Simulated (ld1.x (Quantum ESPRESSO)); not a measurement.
## Pseudopotential generation for beryllium (Be): ultrasoft, PBE, scalar-relativistic.

The input file (ld1.x (Quantum ESPRESSO) 7.5):

```
&input
   title='Be', zed=4., rel=1, dft='PBE', iswitch=3,
   config='[He] 2s2 2p0 3d-2',
   nld=3, rlderiv=5.05, eminld=-2.0, emaxld=5.0, deld=0.02
 /
 &inputp
   pseudotype=3, tm=.true., lloc=2,
   nlcc=.false.,
   which_augfun='PSQ', rmatch_augfun_nc=.true.,
   file_pseudopw='Be.UPF', file_wfcaegen='ae.wfc', file_wfcncgen='nc.wfc', file_beta='beta', file_chi='chi', file_wfcusgen='us.wfc'
 /
5
2S  1  0   2.00   0.00  1.80  2.15  0.0
2S  1  0   0.00   0.40  1.80  2.15  0.0
2P  2  1   0.00   0.00  3.85  4.60  0.0
2P  2  1   0.00   2.10  3.85  4.60  0.0
3D  3  2  -2.00   0.20  4.65  4.65  0.0
 &test
   configts(1)='2s2 2p0'
 /
```

Command:

```bash
ld1.x < Be.in > Be.out
```

Resulting log (shortened: banner, matrices, multipoles, cross overlaps and the repeated all-electron block are left out):

```
Program LD1 v.7.5
     --------------------------- All-electron run ----------------------------

     Be
     scalar relativistic calculation

     atomic number is  4.00
     dft =PBE   lsd =0 sic =0 latt =0  beta=0.20 tr2=1.0E-14
     Exchange-correlation= PBE
                           (   1   4   3   4   0   0   0)
     mesh =1041 r(mesh) = 100.85720 a.u. xmin = -7.00 dx = 0.01250
     1 Ry =  13.60569312 eV, c = 137.03599908

     n l     nl                  e(Ry)          e(Ha)          e(eV)
     1 0     1S 1( 2.00)        -7.8065        -3.9033      -106.2130
     2 0     2S 1( 2.00)        -0.4123        -0.2062        -5.6098
     2 1     2P 1( 0.00)        -0.1484        -0.0742        -2.0185

     final scf error:  5.8E-15 reached in  21 iterations

     Etot =     -29.265949 Ry,     -14.632974 Ha,    -398.183518 eV

     Ekin =      29.133169 Ry,      14.566584 Ha,     396.376955 eV
     Encl =     -67.300390 Ry,     -33.650195 Ha,    -915.668457 eV
     Eh   =      14.340977 Ry,       7.170488 Ha,     195.118930 eV
     Exc  =      -5.439704 Ry,      -2.719852 Ha,     -74.010946 eV

     normalization and overlap integrals

     s(1S/1S) =  1.000000  <r> =   0.4208  <r2> =    0.2416  r(max) =   0.2661
     s(2S/2S) =  1.000000  <r> =   2.6034  <r2> =    8.1460  r(max) =   2.0415
     s(2P/2P) =  1.000000  <r> =   3.2186  <r2> =   13.2412  r(max) =   2.2846

     ------------------------ End of All-electron run ------------------------

     --------------------- Generating US pseudopotential ---------------------

      Generating local pot.: lloc=2, matching radius rcloc =   4.6500
      Wfc-us  2S rcutus= 2.146  Estimated cut-off energy=     9.75 Ry
      Wfc-us  2S rcutus= 2.146  Estimated cut-off energy=    11.63 Ry
      Wfc-us  2P rcutus= 4.544  Estimated cut-off energy=     3.88 Ry
      Wfc-us  2P rcutus= 4.544  Estimated cut-off energy=     7.35 Ry

     Q pseudized with Bessel functions
     Expected ecutrho=      58.8905 due to l1=  0   l2=  1

     ------------------- End of pseudopotential generation -------------------

     Computing logarithmic derivative in   5.05296
     Computing logarithmic derivative in   5.05296
     Computing the partial wave expansion
     R is outside the sphere for l=    0 j= 0.00
     R is outside the sphere for l=    0 j= 0.00
     R is outside the sphere for l=    1 j= 0.00
     R is outside the sphere for l=    1 j= 0.00
       no projector for channel:   2

     ---------------------- Testing the pseudopotential ----------------------

     Be
     scalar relativistic calculation

     atomic number is  4.00   valence charge is  2.00
     dft =PBE   lsd =0 sic =0 latt =0  beta=0.20 tr2=1.0E-14
     mesh =1041 r(mesh) = 100.85720 xmin = -7.00 dx = 0.01250

     n l     nl             e AE (Ry)        e PS (Ry)    De AE-PS (Ry)
     1 0     2S   1( 2.00)       -0.41231       -0.41231       -0.00000
     2 1     2P   1( 0.00)       -0.14836       -0.14836        0.00000

     eps = 9.2E-18  iter =  3

     Etot =     -29.265949 Ry,     -14.632974 Ha,    -398.183518 eV
     Etotps =    -1.998779 Ry,      -0.999390 Ha,     -27.194774 eV

     Ekin =       0.667163 Ry,       0.333581 Ha,       9.077210 eV
     Encl =      -3.349183 Ry,      -1.674592 Ha,     -45.567957 eV
     Ehrt =       1.393967 Ry,       0.696984 Ha,      18.965892 eV
     Ecxc =      -0.762106 Ry,      -0.381053 Ha,     -10.368976 eV
     Epseu=       0.051380 Ry,       0.025690 Ha,       0.699057 eV

     ---------------------- End of pseudopotential test ----------------------
```

Generation and configuration tests took about 0.61 s on one core of a shared server CPU.

Transferability test of the new file with ld1.x, input:

```
&input
   title='Be', zed=4., rel=1, dft='PBE', iswitch=2,
   config='[He] 2s2 2p0 3d-2'
 /
 &test
   file_pseudo='Be.UPF', nconf=6,
   configts(1)='2s2 2p0',
   configts(2)='2s1 2p0',
   configts(3)='2s1.5 2p0',
   configts(4)='2s1 2p1',
   configts(5)='2s0 2p2',
   configts(6)='2s0 2p1'
 /
```

```bash
ld1.x < Be.test.in > Be.test.out
```

Pseudopotential blocks of its output, shortened (energy terms left out; the distinct warnings before each block abridged to one line each):

```
     ---------------------- Testing the pseudopotential ----------------------

     n l     nl             e AE (Ry)        e PS (Ry)    De AE-PS (Ry)
     1 0     2S   1( 2.00)       -0.41231       -0.41231       -0.00000
     2 1     2P   1( 0.00)       -0.14836       -0.14836        0.00000

     eps = 9.3E-18  iter =  3

     Etot =     -29.265949 Ry,     -14.632974 Ha,    -398.183519 eV
     Etotps =    -1.998779 Ry,      -0.999390 Ha,     -27.194774 eV

     ---------------------- End of pseudopotential test ----------------------

          ---------------------- Testing the pseudopotential ----------------------

     n l     nl             e AE (Ry)        e PS (Ry)    De AE-PS (Ry)
     1 0     2S   1( 1.00)       -1.00697       -1.00483       -0.00214
     2 1     2P   1( 0.00)       -0.71855       -0.69951       -0.01904  !

     eps = 6.4E-16  iter = 14

     Etot =     -28.563987 Ry,     -14.281994 Ha,    -388.632847 eV
     Etotps =    -1.297406 Ry,      -0.648703 Ha,     -17.652110 eV
     dEtot_ae =       0.701961 Ry
     dEtot_ps =       0.701373 Ry,   Delta E=       0.000589 Ry

     ---------------------- End of pseudopotential test ----------------------

          ---------------------- Testing the pseudopotential ----------------------

     n l     nl             e AE (Ry)        e PS (Ry)    De AE-PS (Ry)
     1 0     2S   1( 1.50)       -0.69809       -0.69772       -0.00037
     2 1     2P   1( 0.00)       -0.41669       -0.41167       -0.00503  !

     eps = 8.1E-15  iter = 13

     Etot =     -28.989532 Ry,     -14.494766 Ha,    -394.422676 eV
     Etotps =    -1.722426 Ry,      -0.861213 Ha,     -23.434804 eV
     dEtot_ae =       0.276417 Ry
     dEtot_ps =       0.276353 Ry,   Delta E=       0.000064 Ry

     ---------------------- End of pseudopotential test ----------------------

          ---------------------- Testing the pseudopotential ----------------------

     n l     nl             e AE (Ry)        e PS (Ry)    De AE-PS (Ry)
     1 0     2S   1( 1.00)       -0.45311       -0.45643        0.00332
     2 1     2P   1( 1.00)       -0.18631       -0.18916        0.00285

     eps = 5.7E-16  iter = 12

     Etot =     -29.000445 Ry,     -14.500222 Ha,    -394.571149 eV
     Etotps =    -1.733124 Ry,      -0.866562 Ha,     -23.580348 eV
     dEtot_ae =       0.265504 Ry
     dEtot_ps =       0.265655 Ry,   Delta E=      -0.000151 Ry

     ---------------------- End of pseudopotential test ----------------------

          ---------------------- Testing the pseudopotential ----------------------

     n l     nl             e AE (Ry)        e PS (Ry)    De AE-PS (Ry)
     1 0     2S   1( 0.00)       -0.48384       -0.49180        0.00796  !
     2 1     2P   1( 2.00)       -0.21601       -0.22265        0.00664  !

     eps = 7.5E-15  iter = 12

     Etot =     -28.732990 Ry,     -14.366495 Ha,    -390.932239 eV
     Etotps =    -1.464753 Ry,      -0.732376 Ha,     -19.928977 eV
     dEtot_ae =       0.532959 Ry
     dEtot_ps =       0.534026 Ry,   Delta E=      -0.001067 Ry

     ---------------------- End of pseudopotential test ----------------------

          Warning: n=1, l=0 expected 0 nodes, found 1
     Warning: n=2, l=1 expected 0 nodes, found 1
     ---------------------- Testing the pseudopotential ----------------------

     n l     nl             e AE (Ry)        e PS (Ry)    De AE-PS (Ry)
     1 0     2S   1( 0.00)       -1.01051       -1.03496        0.02446  !
     2 1     2P   1( 1.00)       -0.72432       -0.73530        0.01098  !

     eps = 4.4E-16  iter =  9

     Etot =     -28.276661 Ry,     -14.138331 Ha,    -384.723579 eV
     Etotps =    -0.994793 Ry,      -0.497396 Ha,     -13.534842 eV
     dEtot_ae =       0.989287 Ry
     dEtot_ps =       1.003986 Ry,   Delta E=      -0.014699 Ry

     ---------------------- End of pseudopotential test ----------------------
```
